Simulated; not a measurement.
Values are calculated unless marked as measured or tabulated.
Ge IV, configuration [Ne] 3s2 3p5.75 3d10 4s1 4f0.25 (fractional occupations, a model configuration). Level of theory: Dirac Kohn-Sham, PBE, spin-unpolarised, spherical densities, finite nucleus; open shells fill j = l - 1/2 first; Fermi nuclear charge, rms radius 4.0742 fm (a radial shooting solver on a logarithmic mesh with Libxc functionals).

Radial electron density D(r) = 4 pi r^2 rho(r):

```
   r/bohr * D(r) (the largest magnitude, 44.4, reaches the edge; | marks zero)
 0.005056 |      *
 0.006744 |          *
 0.009067 |                 *
  0.01209 |                        *
  0.01626 |                                  *
  0.02169 |                                          *
  0.02916 |                                               *
  0.03889 |                                               *
  0.05228 |                                          *
  0.06973 |                                      *
  0.09375 |                                           *
    0.125 |                                                     *
   0.1681 |                                                      *
   0.2242 |                                        *
   0.3015 |                            *
   0.4021 |                              *
   0.5406 |                                  *
    0.721 |                         *
   0.9616 |            *
    1.293 |    *
    1.724 | *
    2.318 |*
    3.092 *
    4.157 *
    5.545 *
    7.455 *
    9.943 *
```

D(r) has 3 maxima, at r = 0.0329, 0.149, 0.515 bohr, and minima at 0.0697, 0.327 bohr, inside which lie 2.10, 10.98 electrons.

Run time: the calculation behind this took 0.12 s (wall time) on one thread (processor not recorded).
